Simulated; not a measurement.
Input file for C5H4O3, SMILES `O=C(O)c1ccco1`:

```yaml
crystal:
  periodic: [false, false, false]
  atoms:
    - {symbol: O, position_ang: [2.395061, -0.388263, 1.043246]}
    - {symbol: C, position_ang: [1.208623, -0.321072, 1.240722]}
    - {symbol: O, position_ang: [0.649253, -0.481915, 2.448976]}
    - {symbol: C, position_ang: [0.234563, -0.056533, 0.190745]}
    - {symbol: C, position_ang: [0.425827, 0.157068, -1.139943]}
    - {symbol: C, position_ang: [-0.861250, 0.362607, -1.694344]}
    - {symbol: C, position_ang: [-1.732483, 0.257695, -0.656418]}
    - {symbol: O, position_ang: [-1.085794, 0.004360, 0.490578]}
    - {symbol: H, position_ang: [1.379406, -0.649786, 3.060530]}
    - {symbol: H, position_ang: [1.380667, 0.161959, -1.639841]}
    - {symbol: H, position_ang: [-1.111705, 0.561728, -2.723653]}
    - {symbol: H, position_ang: [-2.805170, 0.337153, -0.586800]}
basis:
  gaussian: {orbitals: def2-TZVPP}
correlation: {method: ccsd_t}
output: {orbitals: {seedname: orbitals}}
```

```sh
$ dft run in.yaml --threads 2 --pin off --events-out ev --progress --plain --max-ram 32768MiB --backend cuda --devices 0, --max-vram 18GiB
```

Output of the program, abridged:

```
Functional definition: HF
1912 factors; integrals over basis functions are off by at most 1.5e-3 eV
mean field evaluation 1: about -11325.1304 eV, gradient 5.1e1 eV
mean field evaluation 2: about -11325.6569 eV, gradient 5.1e1 eV
mean field evaluation 4: about -11331.1511 eV, gradient 6.4e0 eV
mean field evaluation 8: about -11331.2779 eV, gradient 5.8e-1 eV
mean field evaluation 16: about -11331.2801 eV, gradient 1.6e-6 eV
mean field -11331.28012035 eV, -416.4168638055 hartree, gradient 1.6e-6 eV, S^2 0.000000; 0 other end points of the search recorded, 0 dependent functions left out; unrestricted orbitals would lower it
8 core orbitals not correlated: weight in the atoms' cores, before any rotation towards them, 1.000 or more for the frozen orbitals, at most 0.000 for the correlated occupied ones
reference -11331.28012035 eV, -416.4168638055 hartree; 21, 21 occupied and 275, 275 virtual orbitals, 1912 factors
second order -40.02046729 eV of doubles, -0.00000000 eV of singles
cycle   1  -38.95483149 eV  change     1.1e0 eV  update   1.6e-1
cycle   2  -40.00687594 eV  change    -1.1e0 eV  update   5.1e-2
cycle   3  -40.25774699 eV  change   -2.5e-1 eV  update   2.5e-2
cycle   4  -40.23352014 eV  change    2.4e-2 eV  update   7.5e-3
cycle   5  -40.22699855 eV  change    6.5e-3 eV  update   4.1e-3
cycle   6  -40.23029501 eV  change   -3.3e-3 eV  update   1.5e-3
cycle   7  -40.22983109 eV  change    4.6e-4 eV  update   6.9e-4
cycle   8  -40.22931217 eV  change    5.2e-4 eV  update   2.4e-4
cycle   9  -40.22940437 eV  change   -9.2e-5 eV  update   8.5e-5
cycle  10  -40.22951104 eV  change   -1.1e-4 eV  update   3.0e-5
cycle  11  -40.22944682 eV  change    6.4e-5 eV  update   1.2e-5
cycle  12  -40.22945980 eV  change   -1.3e-5 eV  update   5.1e-6
perturbative correction -1.95807582 eV, -0.0719579590 hartree
Total energy: -11373.46765597 eV, -417.9672271436 hartree
```

It took 17 s on 2 threads of an AMD EPYC 7R13 on a shared host and a share of an NVIDIA H100 80 GB, with 1.2 GiB of host memory at the peak.

MP2 recovers 94.9 % of the CCSD(T) correlation energy and the triples give 4.6 %; T1 = 0.0155.
